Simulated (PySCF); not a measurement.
## A survey of ¹⁷O NMR shifts

[PySCF: σ from GIAO-PBE0/pcSseg-1; GFN2-xTB geometry; non-relativistic Hamiltonian; no solvent; one computed conformer; averaged over atoms made equivalent by symmetry, fast rotation or ring inversion]

Shieldings were converted by a linear fit to measured shifts: ¹⁷O: δ = 266.70 − 0.911σ (rms 10.7 ppm, 155 shifts, 12.2 ppm with the 3 outliers that the fit left out vs liquid water, solution or neat liquid). A few per cent of atoms miss by over 2 rms, more outside the fitted compound classes.

Question: Give the ¹⁷O shifts of `C[C@@H]1CS[C@@](C)(C(=O)O)C1`, `FC(F)(F)c1coc([SiH3])c1`, `O=CCCCl`, `C=C[C@@H]1OC(=O)C(=O)O[C@H]1C=C`, `CC[C@@H]1C[C@@H]2O[C@H]1OCS2`, `CO[C@@H]1[SiH2][SiH2][SiH2]C1=O`.

Answer: 
```csv
compound,environment,δ (ppm)
[CH3:1][C@@H:2]1[CH2:3][S:4][C@@:5]([CH3:6])([C:7](=[O:8])[OH:9])[CH2:10]1,O8: carbonyl oxygen,331.3
[CH3:1][C@@H:2]1[CH2:3][S:4][C@@:5]([CH3:6])([C:7](=[O:8])[OH:9])[CH2:10]1,O9: acid hydroxyl oxygen,145.9
FC(F)(F)c1coc([SiH3])c1,aromatic ring oxygen,258.4
O=CCCCl,aldehyde oxygen,591.5
[CH2:1]=[CH:2][C@@H:3]1[O:4][C:5](=[O:6])[C:7](=[O:8])[O:9][C@H:10]1[CH:11]=[CH2:12],O6/8: ester carbonyl oxygen (×2),397.5
[CH2:1]=[CH:2][C@@H:3]1[O:4][C:5](=[O:6])[C:7](=[O:8])[O:9][C@H:10]1[CH:11]=[CH2:12],O4/9: ester alkoxy oxygen (×2),163.0
[CH3:1][CH2:2][C@@H:3]1[CH2:4][C@@H:5]2[O:6][C@H:7]1[O:8][CH2:9][S:10]2,O6: ether oxygen,65.6
[CH3:1][CH2:2][C@@H:3]1[CH2:4][C@@H:5]2[O:6][C@H:7]1[O:8][CH2:9][S:10]2,O8: ether oxygen,44.4
[CH3:1][O:2][C@@H:3]1[SiH2:4][SiH2:5][SiH2:6][C:7]1=[O:8],O8: carbonyl oxygen,755.8
[CH3:1][O:2][C@@H:3]1[SiH2:4][SiH2:5][SiH2:6][C:7]1=[O:8],O2: ether oxygen,-6.7
```

In solution the two oxygens of a carboxylic acid give one averaged line by proton exchange, and hydrogen bonding shields acid and N–H amide carbonyl oxygens by tens of ppm; neither is in these numbers.

Time and hardware: 6 timed runs behind this (PBE0/pcSseg-1 NMR shielding; inputs of 10 to 22 atoms) took 8.5 to 80 s of wall time each (median 59 s), on one thread of Arm Neoverse N1 or Arm Neoverse V1 (where recorded). Some hosts were shared with other jobs.
